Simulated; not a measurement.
Values are calculated unless marked as measured or tabulated.
All-electron atom: the arsenic ion As3+ in [Ar] 3d9.75 4s2 5s0.25 (fractional occupations, a model configuration). Level of theory: Dirac Kohn-Sham, PBE, spin-unpolarised, spherical densities, point nucleus; open shells fill j = l - 1/2 first (a radial shooting solver on a logarithmic mesh with Libxc functionals).

Spin-orbit splittings of the eigenvalues, e(l+1/2) - e(l-1/2), with zeta = 2 splitting/(2l+1) and mean radii in bohr:

| shell | occ. | splitting (eV) | zeta (eV) | <r> j=l-1/2 | <r> j=l+1/2 |
|---|---|---|---|---|---|
| 2p | 6 | 36.57 | 24.38 | 0.1746 | 0.1783 |
| 3p | 6 | 5.058 | 3.372 | 0.6077 | 0.6181 |
| 3d | 9.75 | 0.7461 | 0.2984 | 0.6624 | 0.6667 |
| 4p | 0 | 0.5004 | 0.3336 | 1.962 | 1.987 |
| 4d | 0 | 0.04746 | 0.01898 | 2.826 | 2.834 |

Timing: the calculation behind this needed 0.16 s of wall time on one thread of Arm Neoverse N1. The host was shared, so the time is rough.
